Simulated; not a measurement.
Pt, 78 electrons, occupied as [Xe] 4f14 5d9 6s1. Calculated with a radial shooting solver on a logarithmic mesh with Libxc functionals: Dirac Kohn-Sham, PBEsol, spin-unpolarised, spherical densities, point nucleus; open shells fill j = l - 1/2 first.

Spin-orbit splittings of the eigenvalues, e(l+1/2) - e(l-1/2), with zeta = 2 splitting/(2l+1) and mean radii in bohr:

shell,occ.,splitting (eV),zeta (eV),<r> j=l-1/2,<r> j=l+1/2
2p,6,1728,1152,0.05907,0.06750
3p,6,379.9,253.3,0.1768,0.1923
3d,10,81.89,32.76,0.1676,0.1724
4p,6,90.57,60.38,0.4180,0.4519
4d,10,16.84,6.736,0.4618,0.4731
4f,14,3.455,0.9870,0.5126,0.5200
5p,6,14.98,9.987,1.035,1.136
5d,9,1.328,0.5313,1.650,1.740

Timing: the run behind this needed 0.5 s (wall time) on one thread (processor not recorded).
